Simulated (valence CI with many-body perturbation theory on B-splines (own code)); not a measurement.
Results of a calculation; reference values are marked as such.
**At⁴⁴⁺: magnetic and hyperfine properties of the levels**

Level of theory: configuration interaction combined with many-body perturbation theory (CI+MBPT): five valence electrons over a frozen Dirac-Fock core [Kr], radial functions for each j: 7 s, 7 p, 8 d, 6 f, 4 g, 1 h, with the one-electron correlation potential Σ1, the two-electron term Σ2, the three-electron term Σ3, Breit, model QED; selected CI, second order for the rest, scaled by the run's own slope (own B-spline code, finite nucleus).

No measured spectrum was set against this ion. As an estimate, large intervals hold to a few tenths of a per cent, small ones and those within an open d or f shell to about a per cent. The list stops below the first excitations out of the core.

A/g_I is the dipole constant over the nuclear g factor μ/I (μ in nuclear magnetons, uniformly magnetised nucleus), B/Q the quadrupole constant per barn. Both hold the static response of the core; the bare values leave it out. Large factors of s and p1/2 electrons are usually good to 5 to 10 %; those of open d and f shells near neutrality can be off by tens of per cent, and small factors of p3/2, d and f electrons come from cancelling terms and can be off by a factor of two or in sign, in half-filled shells by more. B is blank for J = 1/2, where it vanishes, and for nearly pure S terms. Energies count from the lowest level.

Levels are named by their leading jj configuration (3d3/2^4 stands for four electrons in 3d with j = 3/2), which in mixed levels can hold well under half, so a name can repeat and another be missing. Letters in brackets count levels of one name in rising energy.

```csv
Level,E (eV),g,A/g_I (MHz),A/g_I bare,B/Q (MHz/b),B/Q bare
(4d3/2^4 4d5/2) J=5/2,0.00,1.271,15600,16400,32900,31700
(4d3/2^3 4d5/2^2) J=5/2 [a],31.28,1.337,8610,9670,11600,11100
(4d3/2^3 4d5/2^2) J=7/2 [a],36.80,1.169,18600,19000,38700,37400
(4d3/2^3 4d5/2^2) J=3/2 [a],37.53,1.147,24400,24700,29800,28800
(4d3/2^3 4d5/2^2) J=11/2,37.97,1.101,24900,25000,-2980,-3120
(4d3/2^3 4d5/2^2) J=9/2,40.14,1.135,22000,22200,36900,35600
(4d3/2^3 4d5/2^2) J=5/2 [b],41.76,1.128,23000,23200,-2600,-2460
(4d3/2^3 4d5/2^2) J=1/2,43.39,1.763,-15000,-12200,,
(4d3/2^3 4d5/2^2) J=7/2 [b],43.74,1.068,27500,27500,-42500,-41100
(4d3/2^3 4d5/2^2) J=3/2 [b],51.81,0.800,44300,43200,-39600,-38300
(4d3/2^2 4d5/2^3) J=5/2 [a],67.57,1.324,6040,7030,1910,1860
(4d3/2^2 4d5/2^3) J=7/2 [a],71.74,1.213,15900,16400,-1410,-1370
(4d3/2^2 4d5/2^3) J=11/2,72.47,1.094,24200,24300,519,521
(4d3/2^2 4d5/2^3) J=9/2 [a],73.16,1.145,20700,21000,-3270,-3170
(4d3/2^2 4d5/2^3) J=1/2 [a],74.85,0.447,72500,69900,,
(4d3/2^2 4d5/2^3) J=13/2,75.30,1.071,26200,26200,-13.0,4.12
(4d3/2^2 4d5/2^3) J=3/2 [a],75.87,1.167,20100,20400,571,525
(4d3/2^2 4d5/2^3) J=5/2 [b],76.28,1.020,29600,29300,-3460,-3310
(4d3/2^2 4d5/2^3) J=9/2 [b],79.19,1.106,23600,23700,859,833
(4d3/2^2 4d5/2^3) J=7/2 [b],80.10,0.986,32400,32000,-1540,-1490
(4d3/2^2 4d5/2^3) J=5/2 [c],80.75,1.053,27200,27100,3090,2960
(4d3/2^2 4d5/2^3) J=3/2 [b],80.93,0.862,40600,39700,2750,2710
(4d3/2^2 4d5/2^3) J=1/2 [b],83.73,1.755,-20200,-17500,,
(4d3/2^2 4d5/2^3) J=7/2 [c],84.15,1.033,29200,29000,1450,1400
(4d3/2^2 4d5/2^3) J=9/2 [c],88.07,1.104,23700,23800,9940,9650
(4d3/2^2 4d5/2^3) J=3/2 [c],94.46,1.184,18500,19000,-8210,-7970
(4d3/2^2 4d5/2^3) J=5/2 [d],96.52,1.183,18400,18900,7310,7090
(4d3/2 4d5/2^4) J=5/2 [a],108.90,1.246,10500,11200,-14100,-13500
(4d3/2 4d5/2^4) J=7/2 [a],113.26,1.186,18000,18400,-42900,-41500
(4d3/2 4d5/2^4) J=3/2 [a],114.47,1.005,27100,26800,-31100,-30100
(4d3/2 4d5/2^4) J=11/2,114.53,1.074,25400,25400,2550,2720
(4d3/2 4d5/2^4) J=9/2,117.34,1.117,22300,22500,-44400,-42900
(4d3/2 4d5/2^4) J=5/2 [b],119.35,1.110,22800,23000,7040,6800
(4d3/2 4d5/2^4) J=7/2 [b],120.86,1.019,28800,28500,48300,46700
(4d3/2 4d5/2^4) J=1/2,123.73,1.348,-8280,-7240,,
(4d3/2 4d5/2^4) J=3/2 [b],131.45,0.859,43300,42400,45800,44300
(4d5/2^5) J=5/2,154.10,1.159,17700,18000,-43700,-42100
```

Timing: the calculation behind this took 8.6 min (wall time) on one thread of Intel Xeon at 2.3 GHz. The host was shared with other jobs, which can slow a run.
